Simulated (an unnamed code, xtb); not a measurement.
One start, two levels: [Al(Me)2H]+, ligands placed rigidly round Al1: trigonal pyramidal.

```xyz
10

Al     0.8791     0.3585     0.8036
C      0.4643     0.9090    -1.0622
H     -0.5252     0.5613    -1.3841
H      1.1901     0.5104    -1.7824
H      0.4628     1.9959    -1.2026
C     -0.7894    -0.7008     1.0290
H     -1.3953    -0.6977     0.1139
H     -1.4353    -0.3230     1.8299
H     -0.5937    -1.7524     1.2725
H      1.7426    -0.8613     0.3822
```
Charge +1, spin multiplicity 2.

With GFN2-xTB (xtb) the first stationary point (minimum) lies 49.0 kcal/mol below the start; the intended bonds are there, in a shape that is planar with angles of 106°, 106° and 147° (the wide one is C–Al–C, with the two Al–C bonds alike); point group Cs, close to C2v.

**Question.** What does B3LYP (VWN5)/def2-TZVP, unrestricted in the unnamed code give from the same start?

**Answer.** The same connectivity: the first stationary point (minimum) lies 51.4 kcal/mol below the start; the intended bonds are there, in a shape that is planar with angles of 105°, 108° and 147° (here the wide one is C–Al–H, and one Al–C bond is much longer than the other); point group Cs.
Distances (Å): Al1–C2 2.245, Al1–C6 1.941, Al1–H10 1.559, C2–H3 1.083, C2–H4 1.090, C2–H5 1.090, C6–H7 1.091, C6–H8 1.091, C6–H9 1.096; angles (°): C2–Al1–C6 104.9, C2–Al1–H10 107.7, C6–Al1–H10 147.4, Al1–C2–H3 107.5, Al1–C2–H4 94.9, Al1–C2–H5 94.9, H3–C2–H4 117.8, H3–C2–H5 117.8, H4–C2–H5 117.0, Al1–C6–H7 111.4, Al1–C6–H8 111.4, Al1–C6–H9 105.5, H7–C6–H8 109.3, H7–C6–H9 109.6 (the first ones only). GFN2-xTB: This xTB method has no spin polarisation; the multiplicity only sets the occupations.
B3LYP (VWN5): <S²> = 0.76. Bonds are judged by distance (1.2 times the sum of covalent radii, 1.32 for bridging hydrogen, 1.5 where pieces are held stiffly; atoms across a flat four-ring of two O, N, S or halogen bridges, and doubly bridged s-block atoms, are not joined).
